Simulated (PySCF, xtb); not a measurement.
Al(Me)2(OH)(OH2) (C₂H₉AlO₂), SMILES O.[Al]([CH3])([OH])[CH3] (of its parts, which are bonded in the computed structure), neutral, multiplicity 1.

GFN2-xTB (xtb) at its own geometry gives an orbital gap of 6.35 eV and a dipole moment of 4.56 D.

Geometry: B3LYP-D3(BJ)/def2-SVP. The structure was generated by enumeration; whether it is a known compound was not checked. One conformer was computed; it need not be the lowest.

Q: What does PBE/def2-TZVP (PySCF) give? (The exact figures need the calculation; the answer reports its results.)

A: gap 5.04 eV (levels -5.76 and -0.71 eV), dipole 2.01 D.
